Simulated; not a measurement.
A set of 12 reactions (bond dissociation), with CCSD(T)/CBS values in kJ/mol:

| reaction | ΔE |
| --- | --- |
| `CC(C)OB(S)Cl` → `S[B]Cl`• + `CC(C)[O]`• | 586.3 |
| `[F][Ge]([F])([F])[I]` → F• + `[F][Ge]([F])[I]`• | 535.7 |
| `C[O][Mg][F]` → F• + `C[O][Mg]`• | 604.5 |
| `CO[SiH](O)Cl` → H• + `CO[SiH]([O])Cl`• | 550.3 |
| `N[SiH2]O[SiH](N)Cl` → Cl• + `N[SiH]O[SiH2]N`• | 506.8 |
| `C#C[SiH](C)Cl` → `[CH3]`• + `C#C[SiH]Cl`• | 405.5 |
| `CO[SiH](O)[GeH2][OH]` → `C[O]`• + `O[SiH][GeH2][OH]`• | 510.5 |
| `O[SiH2]O[SiH2][SiH3]` → `[SiH3]`• + `O[SiH2]O[SiH2]`• | 334.7 |
| `[CH3][GaH][F]` → `[CH3]`• + `[F][GaH]`• | 349.6 |
| `CO[Si](C)(O)F` → `C[O]`• + `C[Si](O)F`• | 545.9 |
| `N[SiH](N)O` → `[OH]`• + `N[SiH]N`• | 581.9 |
| `CO[Si](N)(F)F` → `[CH3]`• + `N[Si]([O])(F)F`• | 434.3 |

Isolated molecules relaxed with PBE0-D4/def2-TZVP; ΔE leaves out vibrations. CBS: MP2 limit from def2 TZ/QZ plus the TZ coupled-cluster correction, frozen cores. This one scheme is used for every species, atoms too. Functionals use def2-TZVPP. B3LYP here is the variant with VWN-RPA as its local correlation; programs differ in this. Open shells (•) are unrestricted, without spin–orbit coupling. Spin–orbit coupling would lower the free atoms: a little for Cl, F. Elements past krypton have def2 core potentials. For Ga, Ge, I, Mg outer-core shells are correlated without core-valence functions, so the limit isn't a true one: a few kJ/mol of doubt a bond, and 10 to 20 or more in all where bonds break to atoms. Scalar relativity is left out up to krypton. One conformer a species, not always the lowest.

Give the mean, mean absolute and largest difference (level minus CCSD(T)/CBS, kJ/mol) for: PBE-D4, r2SCAN-D4, PBE0-D4, B3LYP-D4, B2PLYP, PBE, B3LYP, MP2/def2-TZVPP, CCSD/def2-TZVPP, CCSD(T)/def2-TZVPP, HF/def2-QZVPP, SCS-MP2/def2-QZVPP, HF/CBS(def2), CCSD/CBS(def2). (Best estimate.)

The program gave:
```csv
level,mean,mean absolute,largest
PBE-D4,-30.6,30.6,-50.8
r2SCAN-D4,-36.8,36.8,-57.1
PBE0-D4,-29.1,29.1,-43.9
B3LYP-D4,-32.2,32.2,-42.0
B2PLYP,-23.7,23.7,-27.7
PBE,-36.8,36.8,-60.6
B3LYP,-42.1,42.1,-54.3
MP2/def2-TZVPP,12.8,15.6,30.2
CCSD/def2-TZVPP,-23.3,23.3,-42.0
CCSD(T)/def2-TZVPP,-15.0,15.0,-33.7
HF/def2-QZVPP,-140.8,140.8,-191.4
SCS-MP2/def2-QZVPP,12.5,13.0,23.4
HF/CBS(def2),-140.7,140.7,-190.7
CCSD/CBS(def2),-8.3,8.3,-11.1
```

The largest T1 diagnostic in the set is 0.024, for `C#C[SiH]Cl`• (customary mark 0.045).

CCSD(T)/CBS is a level of theory with its own doubt, and the functionals carry their triple-zeta basis error, so these figures describe this set and don't rank the functionals.

Wall-clock times of runs on species here (2 to 15 atoms): PBE-D4/def2-TZVPP single point (29 runs), 0.45 to 11 s each on 2 to 4 threads, plus one NVIDIA H100 GPU for 5 of the runs; r2SCAN-D4/def2-TZVPP single point (29 runs), 0.9 to 27 s each on 2 to 4 threads, plus one NVIDIA H100 GPU for 5 of the runs; CCSD(T)/def2-TZVPP single point (29 runs), 1.1 s to 9.3 min each on 2 to 4 threads, plus one NVIDIA H100 GPU for 9 of the runs; PBE0-D4/def2-TZVP vibrational analysis (20 runs), 2.7 s to 2.9 min each on 2 to 4 threads. They ran on various AMD EPYC, Arm Neoverse and Intel Xeon processors (where recorded). Some hosts and some GPUs were shared, and the program was a development build.
